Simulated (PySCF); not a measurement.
Spinor energies of Db⁹⁹⁺ (dubnium, charge +99)

Start: [He] 2s2 2p2; 2p1/2 filled at m_j = -1/2, +1/2. Calculated with PySCF 2.14 in an even-tempered Gaussian basis (16 s from 110 bohr⁻², ratio 2.4; 14 p from 150 bohr⁻², ratio 2.4; 5 d from 470 bohr⁻², ratio 2.6; 4 f from 710 bohr⁻², ratio 2.6): generalised Hartree-Fock with the X2C-1e Hamiltonian and a Gaussian nucleus; one run each with spin-orbit coupling (SO) switched off, then screened by Boettger's factors.

```
spinor shell  electrons  ε, spin-free (eV)  ε, screened SO (eV)  weight of nominal j (screened SO)  rms radius, screened SO (bohr)
       1s1/2          2          -175985.6            -175640.0                              1.000                          0.0122
       2s1/2          2           -44500.6             -44392.1                              1.000                          0.0487
       2p1/2          2           -37889.8             -43877.6                              1.000                          0.0399
```

| quantity | spin-free | screened SO |
| --- | --- | --- |
| E (hartree) | -19439.15814 | -19885.81225 |
| M_J | 0 | 0 |
| ⟨J²⟩ | 2.000 | 0.000 |
| ⟨L²⟩ | 2.000 | 1.333 |
| ⟨S²⟩ | 2.000 | 1.333 |

Breit and QED terms are absent; they matter most for the inner s and p1/2 levels.

Densities and radii are taken from the X2C orbitals without a picture-change correction, which distorts them close to the nucleus.

Without spin-orbit coupling the j labels of p, d and f shells carry no meaning; the spin-free column gives the mean over the occupied spinors of each nl shell.

Timing: of two timed runs behind this, the shorter needed 7.3 s of wall time and the longer 11 s, on one thread of Arm Neoverse V1. The hosts were shared with other jobs. Work shared with other runs, such as the integrals, isn't counted.
